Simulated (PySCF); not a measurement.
One of the candidates below gave these computed data.

All candidates are C9H9N.

| technique | computed result |
| --- | --- |
| Dipole | 4.62 D [wB97X-D/def2-SVPD] |
| 1H NMR | chemical shifts (computed TMS as zero) by class: 6.50 (1 H), 5.05 (1 H), 5.01 (1 H), 3.54 (1 H), 3.23 (2 H), 1.80 (3 H) ppm [GIAO KT2/pcSseg-1] |
| Polarisability | 115.2 au [wB97X-D/def2-SVPD] |
| 13C NMR | chemical shifts (computed TMS as zero) by class: 157.1 (1 C), 140.8 (1 C), 113.6 (1 C), 110.4 (1 C), 96.1 (1 C), 86.2 (1 C), 73.7 (1 C), 45.3 (1 C), 23.9 (1 C) ppm [GIAO KT2/pcSseg-1] |
| NMR, other nuclei | isotropic shieldings of nuclei other than C and H, by class: -28 (1 N) ppm [GIAO KT2/pcSseg-1] |
| Rotational structure | rotational constants A, B, C: 2.086, 0.765, 0.647 GHz [PBE0-D3(BJ)/def2-SVP] |
| Triplet | lowest triplet excitation (Tamm–Dancoff): 3.17 eV [TDA wB97X-D/def2-SVPD] |
| UV, first state | lowest singlet excitation: 5.20 eV (238 nm, f = 0.379) [TDDFT wB97X-D/def2-SVPD] |
| Valence photoelectron | vertical ionisation energy: 9.40 eV [ΔSCF wB97X-D/def2-SVPD] |

The electronic properties come from PySCF, for the isolated species, density fitting. Levels stand in brackets. Isolated species at its PBE0-D3(BJ)/def2-SVP geometry (one conformer only). Each NMR value is the plain mean over a class of atoms that symmetry, rotation or inversion makes alike.

Question: Which candidate is it?
A. `C=C=CCc1ccccn1`
B. `C=CC(=C)c1ccncc1`
C. `C=NC1=C[C@H]2C=C[C@@H]1C=C2`
D. `C#C/C(C#N)=C\CC(=C)C`
E. `C#C/C(C#N)=C/CC(=C)C`

Answer: D. It is `C#C/C(C#N)=C\CC(=C)C`. Numbering: `[CH:1]#[C:2]/[C:3]([C:4]#[N:5])=[CH:6]\[CH2:7][C:8](=[CH2:9])[CH3:10]`. Its formula, C9H9N, gives 6 degrees of unsaturation: 0 rings and 6 π bonds in the structure found. 9 carbons fall into 9 classes; from least to most shielded: alkene CH carbon [C6] (157.1 ppm), fully substituted alkene carbon [C8] (140.8 ppm), terminal =CH2 carbon [C9] (113.6 ppm), nitrile carbon [C4] (110.4 ppm), fully substituted alkene carbon [C3] (96.1 ppm), terminal alkyne carbon [C1] (86.2 ppm), alkyne carbon [C2] (73.7 ppm), allylic carbon [C7] (45.3 ppm), allylic carbon [C10] (23.9 ppm). Hydrogen classes from least to most shielded: 1 H on an alkene CH carbon, C6 (6.50 ppm), 1 H on a terminal =CH2 carbon, C9 (5.05 ppm), 1 H on a terminal =CH2 carbon, C9 (5.01 ppm), 1 H on a terminal alkyne carbon, C1 (3.54 ppm), 2 H on an allylic carbon, C7 (3.23 ppm, a mean of values up to 0.7 ppm apart in this geometry), 3 H on an allylic carbon, C10 (1.80 ppm). The other shieldings belong to: -28 ppm, nitrile nitrogen [N5]. S1 is mainly HOMO→LUMO (weight 0.91); the largest Löwdin shares of the orbital it empties are 0.18 on the terminal alkyne carbon, 0.17 on the alkene CH carbon, 0.15 on a fully substituted alkene carbon and 0.14 on the alkyne carbon, of the orbital it fills 0.30 on the alkene CH carbon, 0.18 on a fully substituted alkene carbon, 0.10 on the terminal alkyne carbon and 0.08 on the nitrile nitrogen. The optimised geometry has point group C1 and is an asymmetric top.

The others, at the same levels:
- `C=NC1=C[C@H]2C=C[C@@H]1C=C2` fails: it has 7 carbon classes against 9; its computed 13C shifts are 170.2 (1 C), 141.8 (2 C), 139.6 (2 C), 136.3 (1 C), 114.8 (1 C), 57.0 (1 C), 52.3 (1 C) ppm, 1H shifts are 6.99 (2 H), 6.97 (2 H), 6.96 (1 H), 6.31 (1 H), 5.80 (1 H), 4.45 (1 H), 4.35 (1 H) ppm and lowest singlet excitation is 4.10 eV (302 nm, f = 0.055) (against 5.20 eV).
- `C=C=CCc1ccccn1` fails: its computed 13C shifts are 207.5 (1 C), 154.5 (1 C), 143.1 (1 C), 129.8 (1 C), 119.9 (1 C), 116.6 (1 C), 90.8 (1 C), 72.2 (1 C), 44.5 (1 C) ppm, 1H shifts are 8.27 (1 H), 7.38 (1 H), 7.10 (1 H), 6.74 (1 H), 5.37 (1 H), 4.89 (2 H), 3.39 (2 H) ppm and vertical ionisation energy is 8.99 eV (against 9.40 eV).
- `C=CC(=C)c1ccncc1` fails: its computed vertical ionisation energy is 8.87 eV (against 9.40 eV), static isotropic polarisability is 112.6 au (against 115.2 au) and rotational constant A is 2.536 GHz (against 2.086 GHz).
- `C#C/C(C#N)=C/CC(=C)C` fails: its computed 13C shifts are 157.3 (1 C), 140.6 (1 C), 113.4 (1 C), 109.0 (1 C), 96.1 (1 C), 80.0 (1 C), 75.3 (1 C), 46.0 (1 C), 23.8 (1 C) ppm and dipole moment is 3.81 D (against 4.62 D).

Each candidate is one conformer, not necessarily the lowest. Dipoles, sizes and rotational constants follow the conformer. The torsions of the flexible species, by atom-mapped SMILES:
- `[CH:1]#[C:2]/[C:3]([C:4]#[N:5])=[CH:6]\[CH2:7][C:8](=[CH2:9])[CH3:10]`: C3–C6–C7–C8 111°, C6–C7–C8–C9 112°
- `[CH2:1]=[N:2][C:3]1=[CH:4][C@H:5]2[CH:6]=[CH:7][C@@H:8]1[CH:9]=[CH:10]2`: C1–N2–C3–C4 49°
- `[CH2:1]=[C:2]=[CH:3][CH2:4][c:5]1[cH:6][cH:7][cH:8][cH:9][n:10]1`: C2–C3–C4–C5 -117°, C3–C4–C5–C6 76°
- `[CH2:1]=[CH:2][C:3](=[CH2:4])[c:5]1[cH:6][cH:7][n:8][cH:9][cH:10]1`: C1–C2–C3–C4 180°, C2–C3–C5–C6 -90°
- `[CH:1]#[C:2]/[C:3]([C:4]#[N:5])=[CH:6]/[CH2:7][C:8](=[CH2:9])[CH3:10]`: C3–C6–C7–C8 -109°, C6–C7–C8–C9 -111°

Wall times with 19 atoms in the input: KT2/pcSseg-1 NMR shielding (4 runs), 45 s to 1.9 min each; PBE0-D3(BJ)/def2-SVP geometry optimisation (2 runs), 55 s to 3 min each; TDDFT wB97X-D/def2-SVPD (5 runs), 4.7 to 7.9 min each. They ran on one thread (processor not recorded). The times give a sense of scale, and aren't a controlled comparison.
